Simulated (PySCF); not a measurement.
A GIAO shielding run with PySCF 2.14 (density fitting, non-relativistic, gas phase) on `C#CC[AsH2]`, C₃H₅As:

```
{"job": {"kind": "nmr", "xc": "HF", "basis": "pcSseg-2", "pop": false}, "charge": 0, "multiplicity": 1}
C     -1.937089    -0.066520    -0.808281
C     -0.924725    -0.313484    -0.188944
C      0.291443    -0.587491     0.540575
As     1.714868     0.802731     0.364308
H     -2.834628     0.151416    -1.356119
H      0.091505    -0.688340     1.619354
H      0.745344    -1.535615     0.210440
H      1.581685     0.923756    -1.149328
H      0.771057     1.976980     0.596176
```

Hardware: 1 thread of an Arm Neoverse V1, shared host.

**Question.** How large is the calculation?

**Answer.** 56 electrons, 241 basis functions and 758 auxiliary functions.

**Question.** How long does it take?

**Answer.** 14 s of wall time, with 12 SCF cycles and 8 response iterations. Times on a shared host scatter by some tens of per cent.

**Question.** And these other runs on the same molecule and hardware: GIAO shielding at PBE0/pcSseg-1; spin–spin coupling at B3LYP/pcJ-1 (pcSseg-1 on As)?

**Answer.** PBE0/pcSseg-1: 117 functions, 7.9 s; B3LYP/pcJ-1 (pcSseg-1 on As): 172 functions, 28 s.
